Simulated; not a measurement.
Species: the radium ion Ra+. Configuration: [Rn] 7s1. Method: scalar-relativistic Kohn-Sham, PBE, spin-polarised, spherical densities, finite nucleus; open shells are filled with parallel spins first (spin-orbit coupling, left out, can overturn this in heavy ions); Fermi nuclear charge, rms radius 5.7211 fm; computed with a radial shooting solver on a logarithmic mesh with Libxc functionals. Some entries of the table are withheld. Estimate them.

| orbital | occ. | eigenvalue (eV) | <r^2> (bohr^2) | <1/r> (bohr^-1) |
|---|---|---|---|---|
| 1s up | 1 | -104125.8 | 0.0002963 | 113.5 |
| 1s down | 1 | -104125.8 | 0.0002963 | 113.5 |
| 2s up | 1 | -19143.02 | 0.004453 | 26.72 |
| 2s down | 1 | -19143.02 | 0.004453 | 26.72 |
| 2p up | 3 | -16139.64 | 0.003896 | 22.83 |
| 2p down | 3 | -16139.64 | 0.003896 | 22.83 |
| 3s up | 1 | -4753.100 | 0.02853 | 9.882 |
| 3s down | 1 | -4753.097 | 0.02853 | 9.882 |
| 3p up | 3 | -3908.847 | 0.03012 | 8.773 |
| 3p down | 3 | -3908.843 | 0.03012 | 8.773 |
| 3d up | 5 | -3123.616 | 0.02502 | 8.180 |
| 3d down | 5 | -3123.613 | 0.02502 | 8.181 |
| 4s up | 1 | -1170.384 | 0.1334 | 4.293 |
| 4s down | 1 | -1170.378 | 0.1334 | 4.293 |
| 4p up | 3 | -893.9925 | 0.1543 | 3.815 |
| 4p down | 3 | -893.9864 | 0.1543 | 3.815 |
| 4d up | 5 | -598.0800 | 0.1700 | 3.443 |
| 4d down | 5 | -598.0730 | 0.1700 | 3.443 |
| 4f up | 7 | -278.2624 | 0.1772 | 3.087 |
| 4f down | 7 | -278.2552 | 0.1772 | 3.087 |
| 5s up | 1 | -247.8773 | 0.5986 | 1.891 |
| 5s down | 1 | -247.8652 | 0.5986 | 1.891 |
| 5p up | 3 | -165.3527 | 0.7652 | 1.633 |
| 5p down | 3 | -165.3368 | 0.7651 | 1.634 |
| 5d up | 5 | -74.9260 | 1.129 | 1.322 |
| 5d down | 5 | -74.8982 | 1.129 | 1.322 |
| 6s up | 1 | -40.6075 | 3.137 | 0.7788 |
| 6s down | 1 | -40.5398 | 3.125 | 0.7797 |
| 6p up | 3 | -22.2563 | (1) | (2) |
| 6p down | 3 | -22.1000 | (3) | (4) |
| 7s up | 1 | -7.9778 | 20.46 | 0.2924 |
| 7s down | 0 | -7.2271 | 19.47 | 0.2997 |
| 6d up | 0 | -6.3496 | 14.90 | 0.3530 |
| 6d down | 0 | -5.7829 | 13.71 | 0.3665 |
| 7p up | 0 | (5) | 35.54 | 0.2206 |

Answer. 
(1) 6p up <r^2> (bohr^2): 4.920
(2) 6p up <1/r> (bohr^-1): 0.6133
(3) 6p down <r^2> (bohr^2): 4.852
(4) 6p down <1/r> (bohr^-1): 0.6169
(5) 7p up eigenvalue (eV): -4.8703

Time and hardware: the calculation behind this took 16 s of wall time on one thread (processor not recorded).
